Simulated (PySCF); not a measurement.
PySCF input for H7NSi2, SMILES N[SiH2][SiH3], HF/def2-TZVPD. Geometry: r2SCAN-D4/def2-SVP. Other conformers were not sampled.

```python
import numpy as np
from pyscf import gto, scf, dft, lo
from pyscf.data import radii
from pyscf.prop.polarizability import rks as pol

mol = gto.M(
    atom='''
    Si   -0.19487328    1.56589255   -0.00000000
    Si    0.58374461   -0.66325535    0.00000000
    N    -0.66194493   -1.88193111   -0.00000000
    H     0.91948165    2.56727665   -0.00000000
    H    -1.04594618    1.81818518   -1.20747142
    H    -1.04594617    1.81818519    1.20747143
    H     1.42528507   -0.86840067    1.21967170
    H     1.42528506   -0.86840067   -1.21967172
    H    -1.24437182   -1.96512435   -0.82934238
    H    -1.24437180   -1.96512434    0.82934239
    ''',
    basis='def2-TZVPD',
    charge=0,
    spin=0,
    symmetry=True,
    max_memory=1600,
    verbose=4,
)
mf = scf.RHF(mol).density_fit(auxbasis='def2-universal-jkfit')
mf.conv_tol = 1e-10
mf.max_cycle = 100
mf.kernel()
mf.analyze()

# [left out here: the lines that compute and print the populations, bond orders and multipoles]
```

Program output:

```
PySCF version 2.14.0

[INPUT] verbose = 4
[INPUT] num. atoms = 10
[INPUT] num. electrons = 42
[INPUT] charge = 0
[INPUT] spin (= nelec alpha-beta = 2S) = 0
[INPUT] symmetry True subgroup None
[INPUT] Mole.unit = angstrom
[INPUT] Symbol           X                Y                Z      unit          X                Y                Z       unit  Magmom
[INPUT]  1 Si    -0.194873280000   1.565892550000   0.000000000000 AA   -0.368257128196   2.959108059997   0.000000000000 Bohr   0.0
[INPUT]  2 Si     0.583744610000  -0.663255350000   0.000000000000 AA    1.103117439591  -1.253370962153   0.000000000000 Bohr   0.0
[INPUT]  3 N     -0.661944930000  -1.881931110000   0.000000000000 AA   -1.250894627244  -3.556334383199   0.000000000000 Bohr   0.0
[INPUT]  4 H      0.919481650000   2.567276650000   0.000000000000 AA    1.737568495063   4.851449754491   0.000000000000 Bohr   0.0
[INPUT]  5 H     -1.045946180000   1.818185180000  -1.207471420000 AA   -1.976551821235   3.435872033943  -2.281790287040 Bohr   0.0
[INPUT]  6 H     -1.045946170000   1.818185190000   1.207471430000 AA   -1.976551802338   3.435872052840   2.281790305937 Bohr   0.0
[INPUT]  7 H      1.425285070000  -0.868400670000   1.219671700000 AA    2.693398431732  -1.641039432689   2.304845474883 Bohr   0.0
[INPUT]  8 H      1.425285060000  -0.868400670000  -1.219671720000 AA    2.693398412834  -1.641039432689  -2.304845512677 Bohr   0.0
[INPUT]  9 H     -1.244371820000  -1.965124350000  -0.829342380000 AA   -2.351521936927  -3.713546822214  -1.567229961695 Bohr   0.0
[INPUT] 10 H     -1.244371800000  -1.965124340000   0.829342390000 AA   -2.351521899132  -3.713546803317   1.567229980592 Bohr   0.0

nuclear repulsion = 151.219179412512
point group symmetry = Cs
symmetry origin: [-3.59947836e-09  8.99869565e-10  0.00000000e+00]
symmetry axis x: [ 1.00000000e+00 -1.63066029e-09 -9.34018425e-10]
symmetry axis y: [-1.63066029e-09 -1.00000000e+00 -4.50821138e-10]
symmetry axis z: [ 9.34018424e-10 -4.50821097e-10  1.00000000e+00]
num. orbitals of irrep A' = 117
num. orbitals of irrep A" = 69
number of shells = 78
number of NR pGTOs = 267
number of NR cGTOs = 186
basis = def2-TZVPD
ecp = {}


[settings echo left out]
init E= -636.133860351162
HOMO (A') = -0.246854767011968  LUMO (A') = 0.0315648670538882  gap/eV = 7.57618
cycle= 1 E= -636.40453851887  delta_E= -0.271  |g|= 0.331  |ddm|= 2.13
HOMO (A') = -0.367672585099541  LUMO (A') = 0.061429775194976  gap/eV = 11.67647
cycle= 2 E= -636.4460016597  delta_E= -0.0415  |g|= 0.116  |ddm|= 0.382
HOMO (A') = -0.366914602107585  LUMO (A') = 0.0658239274801155  gap/eV = 11.77542
cycle= 3 E= -636.450531117386  delta_E= -0.00453  |g|= 0.0513  |ddm|= 0.135
HOMO (A') = -0.364114901333217  LUMO (A') = 0.0677518684774377  gap/eV = 11.75169
cycle= 4 E= -636.451463222963  delta_E= -0.000932  |g|= 0.00982  |ddm|= 0.0566
HOMO (A') = -0.367176615014422  LUMO (A') = 0.0673100113458528  gap/eV = 11.82298
cycle= 5 E= -636.45151059351  delta_E= -4.74e-05  |g|= 0.00233  |ddm|= 0.0155
HOMO (A') = -0.367101229908478  LUMO (A') = 0.0673603022184344  gap/eV = 11.82230
cycle= 6 E= -636.451514905612  delta_E= -4.31e-06  |g|= 0.000596  |ddm|= 0.0052
HOMO (A') = -0.367161467873906  LUMO (A') = 0.0673595182159239  gap/eV = 11.82392
cycle= 7 E= -636.451515228069  delta_E= -3.22e-07  |g|= 0.000144  |ddm|= 0.00152
HOMO (A') = -0.367157585468647  LUMO (A') = 0.067363216792818  gap/eV = 11.82391
cycle= 8 E= -636.451515247  delta_E= -1.89e-08  |g|= 4e-05  |ddm|= 0.00039
HOMO (A') = -0.367156799542535  LUMO (A') = 0.0673638190915095  gap/eV = 11.82391
cycle= 9 E= -636.451515248544  delta_E= -1.54e-09  |g|= 1.16e-05  |ddm|= 0.000108
HOMO (A') = -0.367155860944003  LUMO (A') = 0.0673640808376926  gap/eV = 11.82389
cycle= 10 E= -636.451515248687  delta_E= -1.43e-10  |g|= 3.52e-06  |ddm|= 2.54e-05
HOMO (A') = -0.367156050020483  LUMO (A') = 0.0673640946543547  gap/eV = 11.82390
cycle= 11 E= -636.451515248698  delta_E= -1.11e-11  |g|= 1.05e-06  |ddm|= 7.91e-06
HOMO (A') = -0.36715606316158  LUMO (A') = 0.0673641011541009  gap/eV = 11.82390
Extra cycle  E= -636.451515248698  delta_E= 4.55e-13  |g|= 5.21e-07  |ddm|= 2.2e-06
converged SCF energy = -636.451515248698
**** SCF Summaries ****
Total Energy =                        -636.451515248697888
Nuclear Repulsion Energy =             151.219179412512233
One-electron Energy =                -1181.922088882089383
Two-electron Energy =                  394.251394220879206
Two-electron Coulomb Energy =          444.147660068720711
DFT Exchange-Correlation Energy =      -49.896265847841505
HOMO-LUMO gap [eV] =                    11.823895924667834
Wave-function symmetry = A'
occupancy for each irrep:     A'   A"
                              16    5
**** MO energy ****
MO #1 (A' #1), energy= -68.7800392429806 occ= 2
MO #2 (A' #2), energy= -68.7628991177136 occ= 2
MO #3 (A' #3), energy= -15.5444070162676 occ= 2
MO #4 (A' #4), energy= -6.12766628656923 occ= 2
MO #5 (A' #5), energy= -6.11408549203503 occ= 2
[...]
pop of  0 Si 4dxz         0.00194
pop of  0 Si 4dx2-y2      0.00076
pop of  0 Si 5dxy         0.00028
pop of  0 Si 5dyz         0.00011
pop of  0 Si 5dz^2        0.00027
pop of  0 Si 5dxz         0.00036
pop of  0 Si 5dx2-y2      0.00018
pop of  0 Si 4f-3         0.00072
pop of  0 Si 4f-2         0.00002
pop of  0 Si 4f-1         0.00027
pop of  0 Si 4f+0         0.00004
pop of  0 Si 4f+1         0.00151
pop of  0 Si 4f+2         0.00016
pop of  0 Si 4f+3         0.00106
pop of  1 Si 1s           2.00000
pop of  1 Si 2s           1.99991
pop of  1 Si 3s           1.00918
pop of  1 Si 4s           0.00233
pop of  1 Si 5s           0.00041
pop of  1 Si 6s           0.00020
pop of  1 Si 2px          1.99999
pop of  1 Si 2py          1.99999
pop of  1 Si 2pz          1.99999
pop of  1 Si 3px          0.66702
pop of  1 Si 3py          0.74704
pop of  1 Si 3pz          0.80202
pop of  1 Si 4px          0.00576
pop of  1 Si 4py          0.00819
pop of  1 Si 4pz          0.00588
pop of  1 Si 5px          0.00081
pop of  1 Si 5py          0.00081
pop of  1 Si 5pz          0.00025
pop of  1 Si 6px          0.00001
pop of  1 Si 6py          0.00002
pop of  1 Si 6pz          0.00000
pop of  1 Si 3dxy         0.00970
pop of  1 Si 3dyz         0.00023
pop of  1 Si 3dz^2        0.01125
pop of  1 Si 3dxz         0.01150
pop of  1 Si 3dx2-y2      0.02409
pop of  1 Si 4dxy         0.00197
pop of  1 Si 4dyz         0.00150
pop of  1 Si 4dz^2        0.00140
pop of  1 Si 4dxz         0.00334
pop of  1 Si 4dx2-y2      0.00104
pop of  1 Si 5dxy         0.00081
pop of  1 Si 5dyz         0.00010
pop of  1 Si 5dz^2        0.00066
pop of  1 Si 5dxz         0.00033
pop of  1 Si 5dx2-y2      0.00097
pop of  1 Si 4f-3         0.00109
pop of  1 Si 4f-2         0.00004
pop of  1 Si 4f-1         0.00037
pop of  1 Si 4f+0         0.00005
pop of  1 Si 4f+1         0.00140
pop of  1 Si 4f+2         0.00020
pop of  1 Si 4f+3         0.00094
pop of  2 N 1s            1.99999
pop of  2 N 2s            1.35238
pop of  2 N 3s            0.00183
pop of  2 N 4s            0.00267
pop of  2 N 5s            0.00015
pop of  2 N 6s            0.00014
pop of  2 N 2px           1.43798
pop of  2 N 2py           1.70317
pop of  2 N 2pz           1.22219
pop of  2 N 3px           0.00613
pop of  2 N 3py           0.01819
pop of  2 N 3pz           0.00114
pop of  2 N 4px           0.00171
pop of  2 N 4py           0.00108
pop of  2 N 4pz           0.00098
pop of  2 N 3dxy          0.00268
pop of  2 N 3dyz          0.00074
pop of  2 N 3dz^2         0.00142
pop of  2 N 3dxz          0.00188
pop of  2 N 3dx2-y2       0.00155
pop of  2 N 4dxy          0.00029
pop of  2 N 4dyz          0.00069
pop of  2 N 4dz^2         0.00019
pop of  2 N 4dxz          0.00051
pop of  2 N 4dx2-y2       0.00032
pop of  2 N 5dxy          0.00086
pop of  2 N 5dyz          0.00019
pop of  2 N 5dz^2         0.00067
pop of  2 N 5dxz          0.00043
pop of  2 N 5dx2-y2       0.00077
pop of  2 N 4f-3          0.00026
pop of  2 N 4f-2          0.00011
pop of  2 N 4f-1          0.00011
pop of  2 N 4f+0          0.00003
pop of  2 N 4f+1          0.00094
pop of  2 N 4f+2          0.00010
pop of  2 N 4f+3          0.00042
pop of  3 H 1s            1.11471
pop of  3 H 2s            0.00234
pop of  3 H 3s            0.00084
pop of  3 H 2px           0.00226
pop of  3 H 2py           0.00239
pop of  3 H 2pz           0.00058
pop of  3 H 3px           0.00113
pop of  3 H 3py           0.00077
pop of  3 H 3pz           0.00076
pop of  4 H 1s            1.12025
pop of  4 H 2s            0.00225
pop of  4 H 3s            0.00085
pop of  4 H 2px           0.00168
pop of  4 H 2py           0.00085
pop of  4 H 2pz           0.00264
pop of  4 H 3px           0.00074
pop of  4 H 3py           0.00102
pop of  4 H 3pz           0.00088
pop of  5 H 1s            1.12025
pop of  5 H 2s            0.00225
pop of  5 H 3s            0.00085
pop of  5 H 2px           0.00168
pop of  5 H 2py           0.00085
pop of  5 H 2pz           0.00264
pop of  5 H 3px           0.00074
pop of  5 H 3py           0.00102
pop of  5 H 3pz           0.00088
pop of  6 H 1s            1.13477
pop of  6 H 2s            0.00246
pop of  6 H 3s            0.00100
pop of  6 H 2px           0.00196
pop of  6 H 2py           0.00094
pop of  6 H 2pz           0.00296
pop of  6 H 3px           0.00101
pop of  6 H 3py           0.00117
pop of  6 H 3pz           0.00099
pop of  7 H 1s            1.13477
pop of  7 H 2s            0.00246
pop of  7 H 3s            0.00100
pop of  7 H 2px           0.00196
pop of  7 H 2py           0.00094
pop of  7 H 2pz           0.00296
pop of  7 H 3px           0.00101
pop of  7 H 3py           0.00117
pop of  7 H 3pz           0.00099
pop of  8 H 1s            0.75938
pop of  8 H 2s            0.00412
pop of  8 H 3s            0.00288
pop of  8 H 2px           0.00148
pop of  8 H 2py           0.00455
pop of  8 H 2pz           0.00101
pop of  8 H 3px           0.00086
pop of  8 H 3py           0.00254
pop of  8 H 3pz           0.00055
pop of  9 H 1s            0.75938
pop of  9 H 2s            0.00412
pop of  9 H 3s            0.00288
pop of  9 H 2px           0.00148
pop of  9 H 2py           0.00455
pop of  9 H 2pz           0.00101
pop of  9 H 3px           0.00086
pop of  9 H 3py           0.00254
pop of  9 H 3pz           0.00055
 [note: PySCF takes these on meta-Lowdin orbitals]
 ** Mulliken atomic charges  **
charge of    0Si =      0.32500
charge of    1Si =      0.67720
charge of    2N =     -0.76488
charge of    3H =     -0.12577
charge of    4H =     -0.13117
charge of    5H =     -0.13117
charge of    6H =     -0.14725
charge of    7H =     -0.14725
charge of    8H =      0.22265
charge of    9H =      0.22265
Dipole moment(X, Y, Z, Debye): -1.06743, -0.23550, -0.00000
Mulliken charges [ 0.0478  0.294  -0.618  -0.0268 -0.0268 -0.0268 -0.0456 -0.0456  0.2239
  0.2239] spin [0. 0. 0. 0. 0. 0. 0. 0. 0. 0.]
lowdin charges [ 0.4389  0.3521 -0.2329 -0.1376 -0.1372 -0.1372 -0.0918 -0.0918  0.0187
  0.0187] spin [0. 0. 0. 0. 0. 0. 0. 0. 0. 0.]
meta_lowdin charges [ 0.325   0.6772 -0.7649 -0.1258 -0.1312 -0.1312 -0.1472 -0.1472  0.2227
  0.2227] spin [0. 0. 0. 0. 0. 0. 0. 0. 0. 0.]
IAO charges [ 0.4131  0.8037 -0.9011 -0.158  -0.1624 -0.1624 -0.1782 -0.1782  0.2618
  0.2618] spin [0. 0. 0. 0. 0. 0. 0. 0. 0. 0.]
bond order Si1-Si2: Mayer 0.843, Wiberg (Lowdin) 0.964
bond order Si1-N3: Mayer 0.017, Wiberg (Lowdin) 0.140
bond order Si2-N3: Mayer 1.202, Wiberg (Lowdin) 1.513
bond order Si1-H4: Mayer 0.957, Wiberg (Lowdin) 0.978
bond order Si2-H4: Mayer -0.010, Wiberg (Lowdin) 0.124
bond order Si1-H5: Mayer 0.940, Wiberg (Lowdin) 0.975
bond order Si2-H5: Mayer -0.008, Wiberg (Lowdin) 0.133
bond order H4-H5: Mayer -0.001, Wiberg (Lowdin) 0.120
bond order Si1-H6: Mayer 0.940, Wiberg (Lowdin) 0.975
bond order Si2-H6: Mayer -0.008, Wiberg (Lowdin) 0.133
bond order H4-H6: Mayer -0.001, Wiberg (Lowdin) 0.120
bond order H5-H6: Mayer -0.003, Wiberg (Lowdin) 0.120
bond order Si1-H7: Mayer -0.018, Wiberg (Lowdin) 0.124
bond order Si2-H7: Mayer 0.964, Wiberg (Lowdin) 0.898
bond order N3-H7: Mayer 0.005, Wiberg (Lowdin) 0.136
bond order Si1-H8: Mayer -0.018, Wiberg (Lowdin) 0.124
bond order Si2-H8: Mayer 0.964, Wiberg (Lowdin) 0.898
bond order N3-H8: Mayer 0.005, Wiberg (Lowdin) 0.136
bond order H7-H8: Mayer 0.002, Wiberg (Lowdin) 0.105
bond order Si2-H9: Mayer 0.018, Wiberg (Lowdin) 0.171
bond order N3-H9: Mayer 0.965, Wiberg (Lowdin) 1.115
bond order Si2-H10: Mayer 0.018, Wiberg (Lowdin) 0.171
bond order N3-H10: Mayer 0.965, Wiberg (Lowdin) 1.115
bond order H9-H10: Mayer 0.009, Wiberg (Lowdin) 0.130
dipole / D [-1.0674 -0.2355 -0.    ] traceless quadrupole (Buckingham) / D A [[ 2.7204  4.7989 -0.    ]
 [ 4.7989 -5.4204  0.    ]
 [-0.      0.      2.7   ]]
ESP charges [-0.0202  0.6661 -1.0181 -0.0401 -0.0391 -0.0391 -0.1336 -0.1336  0.3789
  0.3789]
Isotropic polarizability 64.9851656429
Polarizability anisotropy 14.8518325724
 [note: both in bohr^3; PySCF takes this anisotropy from the diagonal elements only, leaving out xy = -2.13, so the rotation-invariant value is somewhat larger]
```

The calculation finished and met its thresholds.

Cost: roughly 13 core-seconds.
